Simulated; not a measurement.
A set of 12 reactions (hydrogenolysis), with CCSD(T)/CBS values in kJ/mol:

```tsv
reaction	ΔE
`ClC1B[SiH2][SiH2]1` + H₂ → `B1C[SiH2][SiH2]1` + HCl	-91.7
`OCSC[SiH3]` + H₂ → `CSCO` + SiH₄	-25.0
`C=C[SiH](N)OC` + H₂ → `C=C[SiH2]N` + CH₃OH	97.5
`C[SiH]([AlH2])Cl` + H₂ → `[AlH2][SiH2]Cl` + CH₄	-22.9
`FC1=CCC1Cl` + H₂ → `ClC1C=CC1` + H–F	-94.3
`C=C[SiH](N)OC` + H₂ → `CO[SiH2]N` + `C=C`	-9.9
`[CH3][AlH][I]` + H₂ → `[AlH2][I]` + CH₄	-18.3
`[CH3][Ge]([OH])([F])[F]` + H₂ → `[OH][GeH]([F])[F]` + CH₄	-11.8
`C[B](C)[ZnH]` + H₂ → `C[BH][ZnH]` + CH₄	-20.5
`[CH3][In]([F])[SiH3]` + H₂ → `[F][InH][SiH3]` + CH₄	-33.0
`F[C@@H]1[AlH][Si@@H]1F` + H₂ → `F[SiH]1[CH2][AlH]1` + H–F	-150.6
`OC[CH2][GaH2]` + H₂ → `[CH3][GaH2]` + CH₃OH	-25.2
```

Calculated with an electronic-structure code (gas phase, PBE0-D4/def2-TZVP geometries, no zero-point term in ΔE). CBS: MP2 limit from def2 TZ/QZ plus the TZ coupled-cluster correction, frozen cores. This one scheme is used for every species. Functionals use def2-TZVPP. B3LYP here is the variant with VWN-RPA as its local correlation; programs differ in this. def2 core potentials past Kr. For Ga, Ge, I, In outer-core shells are correlated without core-valence functions, which leaves a few kJ/mol of doubt a bond. Scalar relativity is left out up to krypton. Each species was taken in one conformer, which may not be the lowest. Close contacts that the SMILES don't draw, and that count in the energies: Ga···O 2.21 Å in `OC[CH2][GaH2]`.

(1) Give the mean, mean absolute and largest difference (level minus CCSD(T)/CBS, kJ/mol) for: PBE-D4, r2SCAN-D4, PBE0-D4, B3LYP-D4, ωB97M-V, B2PLYP, PBE, r2SCAN, PBE0, HF/def2-TZVPP, MP2/def2-TZVPP, SCS-MP2/def2-TZVPP, CCSD/def2-TZVPP, HF/def2-QZVPP. (An estimate is asked.)

The largest T1 diagnostic in the set is 0.016, for `[F][InH][SiH3]` (customary mark 0.02).

CCSD(T)/CBS is a level of theory with its own doubt, and the functionals carry their triple-zeta basis error, so these figures describe this set and don't rank the functionals.

Answers

(1) The program gave:
```tsv
level	mean	mean absolute	largest
PBE-D4	4.8	7.2	25.6
r2SCAN-D4	3.9	5.3	22.1
PBE0-D4	-0.1	4.6	13.6
B3LYP-D4	0.3	6.1	18.1
ωB97M-V	0.8	3.5	13.7
B2PLYP	-4.3	7.3	-10.7
PBE	-0.5	8.6	24.4
r2SCAN	2.5	4.8	21.7
PBE0	-4.8	8.6	-14.7
HF/def2-TZVPP	-21.6	21.7	-33.2
MP2/def2-TZVPP	2.5	3.6	6.4
SCS-MP2/def2-TZVPP	-2.0	2.5	-4.9
CCSD/def2-TZVPP	-5.8	6.1	-9.5
HF/def2-QZVPP	-21.7	21.8	-35.0
```

Wall times of runs on species here (2 to 15 atoms): PBE-D4/def2-TZVPP single point (30 runs), 0.1 to 19 s each on 2 to 4 threads, plus one NVIDIA H100 GPU for one of the runs; B3LYP-D4/def2-TZVPP single point (30 runs), 0.1 to 21 s each on 2 to 4 threads, plus one NVIDIA H100 GPU for one of the runs; MP2/def2-QZVPP single point (19 runs), 8.5 to 51 s each on 2 to 4 threads, plus one NVIDIA H100 GPU for one of the runs; PBE0-D4/def2-TZVP vibrational analysis (28 runs), 0.15 s to 5.3 min each on 2 to 4 threads. They ran on various AMD EPYC, Arm Neoverse and Intel Xeon processors (where recorded). Some hosts and some GPUs were shared, so the times are rough. The program was a development build.
